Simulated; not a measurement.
Reactions of C5H8 (`C=CC(=C)C`).

Calculated with an electronic-structure code (gas phase, PBE0-D4/def2-TZVP geometries, no zero-point term in ΔE). CBS: MP2 limit from def2 TZ/QZ plus the TZ coupled-cluster correction, frozen cores. This one scheme is used for every species. DFT in def2-TZVPP. One conformer a species, not always the lowest.

| reaction | ωB97X-V (kJ/mol) | r2SCAN-D4 (kJ/mol) |
| --- | --- | --- |
| `C=CC(=C)C` + HCl → `C=C(C)Cl` + `C=C` | 40 | 45 |
| `C=CC(=C)C` + H–F → `C=CF` + `C=CC` | 55 | 62 |
| `C=CC(=C)C` → `C=C=CCC` | 58 | 60 |
| `C=CC(=C)C` → `C1C[C@H]2C[C@@H]12` | 45 | 72 |
| `C=CC(=C)C` → `C=C1CC1C` | 68 | 79 |
| `C=CC(=C)C` + H₂O → `C=C(C)O` + `C=C` | 33 | 39 |
| `C=CC(=C)C` + `CN[SiH3]` → `C=CN(C)[SiH3]` + `C=CC` | 13 | 15 |
| `C=CC(=C)C` + H₂ → `C=CC=C` + CH₄ | -56 | -56 |
| `C=CC(=C)C` + `[OH][Al]([OH])[SiH3]` → `C[O][Al]([OH])[SiH3]` + `C=CC=C` | 67 | 69 |

Question: Give the CCSD(T)/CBS values in the same order. (An estimate is asked.)

Answer: the program gave: 45, 75, 66, 76, 88, 49, 18, -55, 74 kJ/mol.

Largest T1 diagnostic: 0.013, for `[OH][Al]([OH])[SiH3]`.

Wall times of runs on species here: PBE0-D4/def2-TZVP vibrational analysis (18 runs), 0.15 s to 3.8 min each. They ran on 2 to 4 threads of various AMD EPYC, Arm Neoverse and Intel Xeon processors (where recorded). Some shared hosts; development build.
